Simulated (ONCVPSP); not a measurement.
**LDA (Perdew-Zunger) ONCV dataset for Au, scalar-relativistic all-electron reference.**

The input file (ONCVPSP 4.0.1):

```
# ATOM AND REFERENCE CONFIGURATION
# atsym  z   nc   nv     iexc    psfile
  Au 79.00   10    5        3      upf
#
#   n    l    f
    1    0    2.00
    2    0    2.00
    2    1    6.00
    3    0    2.00
    3    1    6.00
    3    2   10.00
    4    0    2.00
    4    1    6.00
    4    2   10.00
    4    3   14.00
    5    0    2.00
    5    1    6.00
    5    2   10.00
    6    0    0.50
    6    1    0.50
#
# PSEUDOPOTENTIAL AND OPTIMIZATION
# lmax
    2
#
#   l,   rc,      ep,       ncon, nbas, qcut
    0    1.30    0.00    3    8    8.60
    1    1.65    0.00    3    6    7.10
    2    2.10    0.00    4    9    8.80
#
# LOCAL POTENTIAL
# lloc, lpopt,  rc(5),   dvloc0
    4    3    1.00    0.00
#
# VANDERBILT-KLEINMAN-BYLANDER PROJECTORs
# l, nproj, debl
    0    2    2.20
    1    2    0.80
    2    2    2.10
#
# MODEL CORE CHARGE
# icmod, fcfact, rcfact
    0    0.00    0.00
#
# LOG DERIVATIVE ANALYSIS
# epsh1, epsh2, depsh
   -6.00    5.00    0.04
#
# OUTPUT GRID
# rlmax, drl
    6.00    0.01
#
# TEST CONFIGURATIONS
# ncnf
    4
# nvcnf
#   n    l    f
    5
    5    0    2.00
    5    1    6.00
    5    2   10.00
    6    0    1.00
    6    1    0.00
#
    5
    5    0    2.00
    5    1    6.00
    5    2   10.00
    6    0    0.00
    6    1    0.00
#
    5
    5    0    2.00
    5    1    6.00
    5    2    9.00
    6    0    0.00
    6    1    0.00
#
    5
    5    0    2.00
    5    1    6.00
    5    2    9.00
    6    0    1.00
    6    1    1.00
#
```

Command:

```bash
oncvpsp.x < Au.dat > Au.out
```

Output (shortened: citation, most of the input echo, consistency checks and plot data are left out):

```
ONCVPSP  (Optimized Norm-Conservinng Vanderbilt PSeudopotential)
scalar-relativistic version 4.0.1

#   n    l    f        energy (Ha)
    1    0    2.00    -2.9665821E+03
    2    0    2.00    -5.2349952E+02
    2    1    6.00    -4.5269754E+02
    3    0    2.00    -1.2357874E+02
    3    1    6.00    -1.0304825E+02
    3    2   10.00    -8.1095173E+01
    4    0    2.00    -2.6831154E+01
    4    1    6.00    -2.0097899E+01
    4    2   10.00    -1.2017147E+01
    4    3   14.00    -3.0398446E+00
    5    0    2.00    -4.0393911E+00
    5    1    6.00    -2.2494142E+00
    5    2   10.00    -3.0211024E-01
    6    0    0.50    -2.5493892E-01
    6    1    0.50    -5.6651753E-02

Reference configufation results
  iterations    31
  all-electron total energy (Ha)   -1.90012746D+04

Begin loop to  construct optimized pseudo wave functions
and semi-local pseudopoentials for all angular momenta

Calculating optimized projector #   1

 for l=   0

    Fraction of norm inside rc  0.888977
    Optimizing pswf for qcut=   8.60 a_B^-1,  ecut=  36.96 Ha
    Residual kinetic energy error=  2.49D-05 Ha

    Energy error per electron        Cutoff
         Ha          eV             Ha
         0.01000     0.27211       24.12
         0.00100     0.02721       29.50
         0.00010     0.00272       34.10
         0.00001     0.00027       82.39

Calculating optimized projector #   2

 for l=   0

    Fraction of norm inside rc  0.041737
    Optimizing pswf for qcut=   8.60 a_B^-1,  ecut=  36.96 Ha
    Residual kinetic energy error=  1.09D-05 Ha

    Energy error per electron        Cutoff
         Ha          eV             Ha
         0.01000     0.27211       19.86
         0.00100     0.02721       27.21
         0.00010     0.00272       32.63
         0.00001     0.00027       38.15

Calculating optimized projector #   1

 for l=   1

    Fraction of norm inside rc  0.928474
    Optimizing pswf for qcut=   7.10 a_B^-1,  ecut=  25.19 Ha
    Residual kinetic energy error=  3.24D-06 Ha

    Energy error per electron        Cutoff
         Ha          eV             Ha
         0.01000     0.27211       12.45
         0.00100     0.02721       15.56
         0.00010     0.00272       18.02
         0.00001     0.00027       20.37

Calculating optimized projector #   2

 for l=   1

    Fraction of norm inside rc  0.019511
    Optimizing pswf for qcut=   7.10 a_B^-1,  ecut=  25.19 Ha
    Residual kinetic energy error=  2.04D-06 Ha

    Energy error per electron        Cutoff
         Ha          eV             Ha
         0.01000     0.27211        7.85
         0.00100     0.02721       11.45
         0.00010     0.00272       14.37
         0.00001     0.00027       17.35

   Wellstate for l =  2  n =  7
     eigenvalue =   1.7979
     asymptotic potential =   2.2979
     half-point radius =  4.1488

Calculating optimized projector #   1

 for l=   2

    Fraction of norm inside rc  0.802802
    Optimizing pswf for qcut=   8.81 a_B^-1,  ecut=  38.78 Ha
    Residual kinetic energy error=  1.80D-09 Ha

    Energy error per electron        Cutoff
         Ha          eV             Ha
         0.01000     0.27211       16.24
         0.00100     0.02721       21.20
         0.00010     0.00272       25.40
         0.00001     0.00027       29.03

Calculating optimized projector #   2

 for l=   2

    Fraction of norm inside rc  0.139912
    Optimizing pswf for qcut=   8.81 a_B^-1,  ecut=  38.78 Ha
    Residual kinetic energy error=  1.53D-09 Ha

    Energy error per electron        Cutoff
         Ha          eV             Ha
         0.01000     0.27211       15.44
         0.00100     0.02721       20.64
         0.00010     0.00272       25.12
         0.00001     0.00027       28.95

Construct Vanderbilt / Kleinmman-Bylander projectors

B matrix Hermiticity error, ll=   0
   1   2    6.9238E-04

  Orthonormal projector coefficients  1.7187E+01  2.5684E+00

B matrix Hermiticity error, ll=   1
   1   2    1.8637E-04

  Orthonormal projector coefficients  9.3978E+00  1.4636E+00

B matrix Hermiticity error, ll=   2
   1   2   -2.3576E-04

  Orthonormal projector coefficients  6.6526E+00  9.1660E-01

Pseudoatom total energy -137.024423

Diagnostic tests using Vanderbilt-Kleinman-Bylander pseudopotentials
  1 or more projectors used as specified by nproj input data

   l    rcore       rmatch      e in        delta e   norm test  slope test

   0   1.3008089   1.3403042  -4.0393911   0.0000519   1.0002999   1.0003150
   0   1.3008089   1.3403042  -0.2549389   0.0000121   1.0000909   1.0000804

   1   1.6524667   1.7026392  -2.2494142   0.0000083   1.0002254   1.0002295
   1   1.6524667   1.7026392  -0.0566518   0.0000032   1.0000741   1.0000524

   2   2.1117861   2.1759045  -0.3021102   0.0000009   1.0000907   1.0001021
   2   2.1117861   2.1759045   1.7978898   0.0000366   1.0002141   1.0002141

 Testing for bound ghosts
   n   l    E NL Schr. Eq   E Basis Diag.   E Cutoff

   1   0       -4.039339       -4.039392    155.91
   2   0       -0.254927       -0.115872    155.91

   2   1       -2.249406       -2.249401     57.28
   3   1       -0.056649        0.078258     57.28

   3   2       -0.302109       -0.301775     99.52

 Testing for highly-localized positive-energy ghosts
       l    <radius>/rc     E Basis Diag.   E Cutoff

       0        0.715377        8.390435    155.91  WARNING - GHOST(+)

Test configuration 0

   n   l     f        eae           eps        diff
   1   0  2.0000-2966.58209716
   2   0  2.0000 -523.49952069
   2   1  6.0000 -452.69753993
   3   0  2.0000 -123.57874423
   3   1  6.0000 -103.04824660
   3   2 10.0000  -81.09517270
   4   0  2.0000  -26.83115356
   4   1  6.0000  -20.09789863
   4   2 10.0000  -12.01714657
   4   3 14.0000   -3.03984458
   5   0  2.0000   -4.03939106   -4.03933918    5.19D-05
   5   1  6.0000   -2.24941424   -2.24940596    8.29D-06
   5   2 10.0000   -0.30211024   -0.30210933    9.03D-07
   6   0  0.5000   -0.25493892   -0.25492687    1.21D-05
   6   1  0.5000   -0.05665175   -0.05664856    3.19D-06

    Total energies and differences
      AE_ref= -1.90012746D+04  AE_tst= -1.90012746D+04  dif=  0.00D+00
      PS_ref= -1.37024423D+02  PS_tst= -1.37024423D+02  dif= -1.42D-13
      PSP excitation error=  1.42D-13

Test configuration 1

   n   l     f        eae           eps        diff
   1   0  2.0000-2966.54040975
   2   0  2.0000 -523.45867087
   2   1  6.0000 -452.65668964
   3   0  2.0000 -123.53758367
   3   1  6.0000 -103.00708855
   3   2 10.0000  -81.05410526
   4   0  2.0000  -26.78981932
   4   1  6.0000  -20.05656294
   4   2 10.0000  -11.97583221
   4   3 14.0000   -2.99849556
   5   0  2.0000   -3.99759300   -3.99743522    1.58D-04
   5   1  6.0000   -2.20721679   -2.20717590    4.09D-05
   5   2 10.0000   -0.26154473   -0.26154693   -2.20D-06
   6   0  1.0000   -0.22381113   -0.22379735    1.38D-05

    Total energies and differences
      AE_ref= -1.90012746D+04  AE_tst= -1.90013717D+04  dif= -9.70D-02
      PS_ref= -1.37024423D+02  PS_tst= -1.37121484D+02  dif= -9.71D-02
      PSP excitation error=  2.77D-05

Test configuration 2

   n   l     f        eae           eps        diff
   1   0  2.0000-2966.85533361
   2   0  2.0000 -523.77071946
   2   1  6.0000 -452.96881001
   3   0  2.0000 -123.85042650
   3   1  6.0000 -103.31993427
   3   2 10.0000  -81.36666109
   4   0  2.0000  -27.10313933
   4   1  6.0000  -20.36989216
   4   2 10.0000  -12.28909690
   4   3 14.0000   -3.31187214
   5   0  2.0000   -4.31248746   -4.31276976   -2.82D-04
   5   1  6.0000   -2.52368121   -2.52382288   -1.42D-04
   5   2 10.0000   -0.57402831   -0.57402278    5.53D-06

    Total energies and differences
      AE_ref= -1.90012746D+04  AE_tst= -1.90010125D+04  dif=  2.62D-01
      PS_ref= -1.37024423D+02  PS_tst= -1.36762162D+02  dif=  2.62D-01
      PSP excitation error= -9.05D-05

Test configuration 3

psatom: WARNING lschvkbb convergence error n,l,iter=   3   1   5
ea(ii),et,emin,emax -6.727149E-02 -7.399864E-02 -7.399864E-02 -7.399864E-02
run_config: WARNING for fully non-local PS atom, stg. 1
 WARNING no output for configuration 4

Test configuration 4

   n   l     f        eae           eps        diff
   1   0  2.0000-2966.72523839
   2   0  2.0000 -523.64649252
   2   1  6.0000 -452.84435955
   3   0  2.0000 -123.72460833
   3   1  6.0000 -103.19409776
   3   2 10.0000  -81.24143380
   4   0  2.0000  -26.97646316
   4   1  6.0000  -20.24319378
   4   2 10.0000  -12.16251418
   4   3 14.0000   -3.18489724
   5   0  2.0000   -4.18010660   -4.17947233    6.34D-04
   5   1  6.0000   -2.38417090   -2.38397067    2.00D-04
   5   2  9.0000   -0.40992341   -0.40992667   -3.26D-06
   6   0  1.0000   -0.30990070   -0.30987461    2.61D-05
   6   1  1.0000   -0.08415754   -0.08415358    3.96D-06

    Total energies and differences
      AE_ref= -1.90012746D+04  AE_tst= -1.90010954D+04  dif=  1.79D-01
      PS_ref= -1.37024423D+02  PS_tst= -1.36845255D+02  dif=  1.79D-01
      PSP excitation error=  7.10D-05
```

The run took about 3 s on one core of a shared server CPU.
